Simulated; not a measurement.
Total energies of Ta(NSiMe3)(CH2SiH3)3 (C₆H₂₄NSi₄Ta) from the program at r2SCAN-D4/def2-SVP, gas phase (1 Eh = 27.2114 eV = 2625.5 kJ/mol). The reference geometry is relaxed at r2SCAN-D4/def2-SVP.

```tsv
state	geometry	energy (Eh)
charge 0 singlet	reference	-1512.10049
charge 1 doublet	reference	-1511.79538
charge -1 doublet	reference	-1512.09677
charge 0 triplet	relaxed at r2SCAN-D4/def2-SVP	-1511.99259
free Ta atom (quartet)	–	-56.85387
free N atom (quartet)	–	-54.51540
free Si atom (triplet)	–	-289.24480
free C atom (triplet)	–	-37.78739
free H atom (doublet)	–	-0.49921
```

In the def2 sets Ta takes a core potential; there is no spin–orbit coupling.

Q: Work out the vertical ionisation energy to the doublet.

A: E(charge 1 doublet) − E(charge 0 singlet) = -1511.79538 − (-1512.10049) = 0.30511 Eh = 8.30 eV. For comparison, −ε of the highest occupied level is 6.31 eV at this level, 1.99 eV less.

Q: Work out the vertical electron affinity, to the doublet.

A: E(charge 0 singlet) − E(charge -1 doublet) = -1512.10049 − (-1512.09677) = -0.00372 Eh = -0.10 eV; negative, so the extra electron isn't bound. The basis lacks diffuse functions, which makes affinities too small.

Q: Give the fundamental gap IE − EA, the Mulliken electronegativity (IE + EA)/2 and the hardness (IE − EA)/2.

A: From the values in Eh: IE − EA = 0.30511 − (-0.00372) = 0.30883 Eh = 8.40 eV; (IE + EA)/2 = 4.10 eV; (IE − EA)/2 = 4.20 eV. The HOMO–LUMO gap of the same run is 4.43 eV, 3.97 eV smaller than the fundamental gap.

Q: Which of the charge 0 states is lowest, and how far above it are the others?

A: The singlet. triplet: -1511.99259 − (-1512.10049) = 0.10790 Eh = 283.3 kJ/mol.

Q: What is the binding energy per atom against free atoms?

A: Atoms: 1 × (-56.85387) + 1 × (-54.51540) + 4 × (-289.24480) + 6 × (-37.78739) + 24 × (-0.49921) = -1507.05385 Eh. Binding: -1507.05385 − (-1512.10049) = 5.04664 Eh = 137.33 eV, or 3.81 eV for each of 36 atoms (no zero-point energy, no counterpoise term).

At r2SCAN-D4/def2-SVP the highest occupied level of the charge -1 doublet lies above zero (up to 2.15 eV). By energy differences it is unbound by 0.10 eV (vertical, against the charge 0 singlet, at r2SCAN-D4/def2-SVP) and held by the finite basis.

Time and hardware: 4 timed runs behind this (r2SCAN-D4/def2-SVP single point; inputs of 36 atoms) needed 21 s to 2.2 min of wall time each, on 4 threads of Arm Neoverse V1. Launch command: `dft run in.yaml --threads 4 --pin off --events-out ev --progress --plain --max-ram 6963MiB`. The hosts were shared with other jobs. The program was a development build.
